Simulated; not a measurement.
Molecule: SbH₃ (charge 0, triplet). SMILES of the parent species: [SbH3]
Geometry: optimised at B3LYP-D3(BJ)/def2-TZVP.

Computed values are from the program. Cores are frozen in MP2, double hybrids, RPA and coupled cluster. Open shells: UHF or UKS. Spin-orbit coupling is left out. The frozen core is the preceding noble-gas configuration, with the filled d and f shells of earlier blocks. Past Kr the def2 sets carry scalar-relativistic core potentials. CBS marks a two-point X^-3 extrapolation of the correlation energy; Hartree-Fock from the larger set.

The atomisation energy De is 547.3 kJ/mol at CCSD(T)/CBS(def2-TZVPPD,def2-QZVPPD), the total energy is -241.0699 Eh at CCSD(T)/CBS(def2-TZVPPD,def2-QZVPPD) and the dipole moment is 0.24 D at CCSD(T)/def2-SVPD. The zero-point energy is 38.2 kJ/mol at B3LYP-D3(BJ)/def2-TZVP, harmonic and the highest harmonic wavenumber is 1972 cm⁻¹ at B3LYP-D3(BJ)/def2-TZVP. The T1 diagnostic comes out as 0.022 at CCSD/def2-QZVPPD.
